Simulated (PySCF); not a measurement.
C₆H₉ClF (doublet state).
Geometry (GFN2-xTB, Å), atoms numbered from 1 in this order:
```xyz
17
C6H9ClF angstrom
C     -1.172   -1.234    0.496
C     -1.086    0.047    0.024
C     -2.321    0.768   -0.446
C      0.118    0.739   -0.035
F      0.099    1.991   -0.558
C      1.480    0.268    0.333
C      2.129   -0.460   -0.850
Cl     3.735   -1.088   -0.393
H     -2.118   -1.740    0.530
H     -0.316   -1.777    0.850
H     -2.175    1.154   -1.453
H     -3.178    0.102   -0.442
H     -2.530    1.615    0.205
H      2.095    1.130    0.599
H      1.429   -0.405    1.189
H      1.526   -1.313   -1.159
H      2.277    0.216   -1.692
```

The hyperfine couplings belong to this conformer and change with its torsions.

As a line formula: `C=C(C)[C](F)CCCl` [radical].

The calculation used UKS B3LYP, pcH-1 on C Cl F H, non-relativistic, mean-field spin-orbit, GIAO (PySCF 2.14.0). Geometry: GFN2-xTB, one conformer, isolated molecule. A GFN2-xTB geometry isn't a minimum of the functional, and hyperfine couplings can be far from their values at a DFT geometry. The SCF solution wasn't tested for stability. ⟨S²⟩ is 0.775 where a pure state has 0.75.

(1) Where do the isotropic ENDOR lines of F5, H9, H10, H14/H15, H11/H12/H13, H16/H17 and Cl8 fall at 3346.4 mT, to first order?

(2) Which pairs are centred on the nuclear Larmor frequency, and which on half the coupling?

(3) At what field would the lower line of H11/H12/H13 fall to zero frequency?

Results:

(1) For S = 1/2 in fast tumbling each set of equivalent nuclei gives two lines, ν± = |νn ± a/2| to first order, with νn = g_N μN B/h and μN/h = 7.62259 MHz/T.

```csv
nuclei,isotope,g_N,νn (MHz),a_iso (MHz),lower line (MHz),upper line (MHz)
F5,19F,5.2577,134.12,100.38,83.92,184.31
H9,1H,5.5857,142.48,-39.19,122.89,162.08
H10,1H,5.5857,142.48,-36.72,124.12,160.84
H14/H15,1H,5.5857,142.48,20.68,132.14,152.82
H11/H12/H13,1H,5.5857,142.48,-11.43,136.77,148.20
H16/H17,1H,5.5857,142.48,-2.43,141.27,143.70
Cl8,35Cl,0.5479,13.98,1.09,13.43,14.52
```

(2) Centred on νn, since |a| < 2νn: F5, H9, H10, H14/H15, H11/H12/H13, H16/H17 and Cl8. No pair has |a| > 2νn.

(3) Where νn = |a|/2, that is B = 5.72 MHz/(5.5857 × 7.62259 MHz/T) = 134 mT, as far as first order holds there.

Class means assume fast exchange of nuclei equivalent by connectivity; if that motion is slow, each nucleus keeps its own coupling. The three 1H nuclei of mean -11.4 MHz run from -17.7 to -2.2 MHz in the frozen geometry.

Main isotope only: 35Cl (natural samples also hold 24 % 37Cl, magnetic too, which adds its own pattern).

Cost: the PySCF run behind this (17 atoms in its input) took 2.1 min of wall time on one thread of Arm Neoverse V1, with a peak memory of 0.97 GiB. The host was shared, so the time is rough.
